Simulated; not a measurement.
Cf2+, configuration [Hg] 5f10 6p5.5 7s0.5 (fractional occupations, a model configuration). Calculated with a radial shooting solver on a logarithmic mesh with Libxc functionals: scalar-relativistic Kohn-Sham, BP86, spin-unpolarised, spherical densities, point nucleus.

X-ray form factor f0, the Fourier transform of the density (f0(0) = 96):

sin(theta)/lambda (1/angstrom),f0 (electrons)
0.05,94.965
0.1,92.126
0.15,88.085
0.2,83.451
0.25,78.677
0.3,74.058
0.4,65.824
0.5,59.060
0.6,53.486
0.8,44.774
1,38.265
1.25,32.030
1.5,27.004
2,19.537

Run time: the run behind this took 0.3 s of wall time on one thread (processor not recorded).
